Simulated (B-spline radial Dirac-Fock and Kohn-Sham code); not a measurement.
# Es⁶⁺: photoemission with 272 eV photons

System: the Es⁶⁺ ion, configuration 1s2 2s2 2p6 3s2 3p6 3d10 4s2 4p6 4d10 4f14 5s2 5p6 5d10 5f7 6s2 6p6.

Calculated with a radial finite-basis atomic code, using a relativistic central-field model (Hartree-Slater potential of the initial state, Latter tail, multipole expansion of the photon field, Dirac-Fock thresholds). The asymmetry parameter β is from the dipole term alone. Kinetic energies are from the vacuum level. Open shells are spread statistically over j, without multiplet splitting.

```csv
subshell,electrons,binding (eV),kinetic (eV),σ (kb),β
5d3/2,4,242.0,29.99,173,1.02
5d5/2,6,228.3,43.75,?,?
5f5/2,3,94.80,177.2,32.5,-0.96
5f7/2,4,92.62,179.4,52.5,-0.99
6s,2,147.5,124.5,29.3,0.22
6p1/2,2,118.1,153.9,35.4,0.50
6p3/2,4,99.30,172.7,81.9,-0.22
```

**Question.** What are σ and β for 5d5/2?

**Answer.** σ = 213 kb, the largest of all subshells and 34 % of the total, and β = 0.36.

Run: 4.9 s of CPU time on 1 thread of Neoverse-V1 (shared host), peak memory 0.40 GiB.
